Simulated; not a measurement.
Reactions of CH8FNSi2, SMILES `FCN[SiH2][SiH3]`.

Program: an electronic-structure code. Geometries: PBE0-D4/def2-TZVP. ΔE: electronic, gas phase. CBS: MP2 limit from def2 TZ/QZ plus the TZ coupled-cluster correction, frozen cores. This one scheme is used for every species. Functionals use def2-TZVPP. B3LYP here is the variant with VWN-RPA as its local correlation; programs differ in this. For Br, Ge outer-core shells are correlated without core-valence functions, which leaves a few kJ/mol of doubt a bond. Scalar relativity is left out up to krypton. One conformer a species, not always the lowest.

```
                                                                                       reaction  MP2/CBS(def2) (kcal/mol)  B3LYP-D4 (kcal/mol)  CCSD/CBS(def2) (kcal/mol)  CCSD(T)/CBS(def2) (kcal/mol)
                        `FCN[SiH2][SiH3]` + `CC1C[SiH2]1` → `CC1([SiH3])C[SiH2]1` + `FCN[SiH3]`                      -5.7                 -1.7                       -2.9                          -3.2
                             `FCN[SiH2][SiH3]` + `[SH][GeH3]` → `[SiH3][SiH2][S][GeH3]` + `NCF`                      -8.2                 -6.2                       -6.5                          -7.1
                  `FCN[SiH2][SiH3]` + `N[SiH2][SiH2]Cl` → `[SiH3]N[SiH2][SiH2]Cl` + `FCN[SiH3]`                     -15.4                -12.9                      -13.8                         -13.4
                                      `FCN[SiH2][SiH3]` + `C1CO1` → `[SiH3]C1CO1` + `FCN[SiH3]`                       0.3                  2.6                        1.8                           1.9
                          `FCN[SiH2][SiH3]` + `O[SiH](S)Cl` → `[SiH3]O[SiH](S)Cl` + `FCN[SiH3]`                     -27.0                -25.0                      -26.0                         -25.0
`FCN[SiH2][SiH3]` + `[SiH3][GeH2][GeH2][GeH3]` → `[SiH3][SiH2][GeH2][GeH2][GeH2][SiH3]` + `NCF`                      -0.1                  0.3                        0.7                          -0.2
                                  `FCN[SiH2][SiH3]` + `O[Si]Br` → `[SiH3]O[Si]Br` + `FCN[SiH3]`                     -26.0                -23.8                      -24.9                         -24.1
                            `FCN[SiH2][SiH3]` + `O[SiH](O)S` → `O[SiH](O)S[SiH3]` + `FCN[SiH3]`                     -18.7                -14.9                      -16.0                         -16.0
                                `FCN[SiH2][SiH3]` + `O[SiH2]S` → `O[SiH2]S[SiH2][SiH3]` + `NCF`                      -7.2                 -5.5                       -5.6                          -6.2
                                        `FCN[SiH2][SiH3]` + `O=CO` → `O=CO[SiH2][SiH3]` + `NCF`                      -9.8                 -9.4                       -9.9                          -9.9
```

Largest T1 diagnostic: 0.016, for `O=CO`.

Wall times of runs on species here (4 to 20 atoms): PBE0-D4/def2-TZVPP single point (23 runs), 1.1 to 10 s each on 2 to 6 threads, plus one NVIDIA H100 GPU for 2 of the runs; B3LYP-D4/def2-TZVPP single point (23 runs), 1.4 to 14 s each on 2 to 6 threads, plus one NVIDIA H100 GPU for 2 of the runs; PBE0-D4/def2-TZVP relaxation (23 runs), 6.5 s to 4.2 min each on 2 to 6 threads, plus one NVIDIA H100 GPU for 2 of the runs; CCSD(T)/def2-TZVPP single point (23 runs), 5.5 s to 16 min each on 2 to 6 threads, plus one NVIDIA H100 GPU for 2 of the runs; PBE0-D4/def2-TZVP vibrational analysis (17 runs), 15 s to 4 min each on 2 to 4 threads, plus one NVIDIA H100 GPU for one of the runs. They ran on various AMD EPYC, Arm Neoverse and Intel Xeon processors (where recorded). Some hosts and some GPUs were shared, so the times are rough. The program was a development build.
